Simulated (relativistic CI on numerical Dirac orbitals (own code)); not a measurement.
## One change at a time: Cn65+

Base calculation: Dirac-Coulomb-Breit CI, orbitals from a KLI potential per configuration, a model potential for QED, unscaled Slater integrals.

Configuration list (outside the closed core [Ar] 3d10): 4s2 4p6 4d10 4f, 4s2 4p6 4d9 4f2, 4s2 4p5 4d10 4f2, 4s2 4p6 4d10 5s, 4s2 4p4 4d10 4f3, 4s2 4p6 4d10 5p, 4s 4p6 4d10 4f2, 4s2 4p6 4d9 4f 5s, 4s2 4p6 4d8 4f2 5s, 4s2 4p6 4d10 5d, 4s2 4p6 4d9 5s2, 4s2 4p6 4d9 4f 5p, 4s2 4p6 4d10 5f, 4s2 4p6 4d9 5s 5p, 4p6 4d10 4f3, 4s2 4p6 4d10 5g. Levels of other configurations are missing.

The lowest level and the first level of each name with at least 55 % of one term (blank where a level has no safe partner in the second run):

| Level | Base (eV) | Shift (eV) |
| --- | --- | --- |
| 4s2 4p6 4d10 4f 2F°_5/2 | 0.000 | 0.000 |
| 4s2 4p6 4d10 4f 2F°_7/2 | 46.713 | -46.713 |
| 4s2 4p6 4d9 4f2 4F_3/2 | 385.663 | -17.135 |
| 4s2 4p6 4d9 4f2 4K_15/2 | 433.718 | -55.964 |
| 4s2 4p6 4d9 4f2 2L_17/2 | 441.625 |  |
| 4s2 4p6 4d9 4f2 2K_15/2 | 456.768 | -70.797 |
| 4s2 4p6 4d9 4f2 2I_13/2 | 458.850 |  |
| 4s2 4p6 4d9 4f2 4K_17/2 | 480.050 |  |
| 4s2 4p6 4d9 4f2 4I_15/2 | 490.173 | -103.553 |

At this charge energies of transitions that change n are usually good to better than 1 %, and those within a shell (Δn = 0) to a few per cent.

Problem. One thing was changed in a second run, which moved the levels as shown. Which?
A. QED terms removed
B. Breit term removed
C. non-relativistic limit
D. one mean potential for all configurations
E. configuration mixing switched off

Solution. C. Non-relativistic limit. Without relativity the fine structure collapses and s electrons lose their extra binding.

LS names give the leading component of a level, which can be under half, so a name can repeat, a term be missing and a line seem to break the LS rules.

Time and hardware: of two timed runs behind this, the shorter took 0.81 s of wall time and the longer 1.1 s, on one thread (processor not recorded).
